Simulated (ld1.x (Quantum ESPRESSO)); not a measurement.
## Plane-wave convergence, TM potential for rubidium (Rb)

rubidium, norm-conserving Troullier–Martins (Kleinman–Bylander form), made with ld1.x (Quantum ESPRESSO) 7.5 (LDA (PZ), scalar-relativistic). Core [Ar] 3d10, reference 4s2 4p6 5s1 5p0. Waves: 4p (bound): rc 2.30 bohr; 4d channel at -0.05 Ry: rc 1.90 bohr; 4s (bound): rc 2.50 bohr. Local part: the s channel. Core correction: none.

Occupied shells without a wave of their own: 5s. They enter only through the test configuration that unscreens the potential.

The pseudo-atom Hamiltonian at the reference potential is diagonalised in spherical Bessel functions j_l(qr) that vanish at 20 bohr, with q² up to the cutoff. All-electron valence levels (Ry): 4p -1.1783, 5p -0.0577, 4s -2.3494, 5s -0.1739.

**Question.** How do the lowest levels (Ry) of each channel move with the cutoff, and are there ghosts?

**Answer.**

```tsv
cutoff (Ry)	p #1	p #2	d #1	d #2	s #1	s #2	s #3	f #1	f #2	Σ f·Δε (mRy)
8	-1.1340	-0.0553	0.0080	0.0860	-2.3408	-0.2062	-0.0007	0.0844	0.1982	284.0
12	-1.1743	-0.0603	0.0031	0.0783	-2.3463	-0.2071	-0.0010	0.0844	0.1982	30.5
18	-1.1779	-0.0615	0.0006	0.0752	-2.3491	-0.2074	-0.0011	0.0844	0.1982	3.0
21	-1.1779	-0.0615	0.0004	0.0750	-2.3492	-0.2076	-0.0011	0.0844	0.1982	2.6
30	-1.1782	-0.0616	0.0003	0.0748	-2.3494	-0.2076	-0.0011	0.0844	0.1982	0.3
40	-1.1783	-0.0616	0.0002	0.0748	-2.3494	-0.2076	-0.0011	0.0844	0.1982	0.1
400	-1.1783	-0.0616	0.0002	0.0748	-2.3494	-0.2076	-0.0011	0.0844	0.1982	0.0
```

Result: no extra level below or beside the all-electron valence levels (p, d, s, f tested); 10 mRy is reached at 15 Ry and 1 mRy at 30 Ry.

The potential misses its own reference levels by up to 0.5 eV. Its largest configuration-test error is -759 meV.

The calculation behind this needed 1.9 s (wall time) on one thread (processor not recorded).
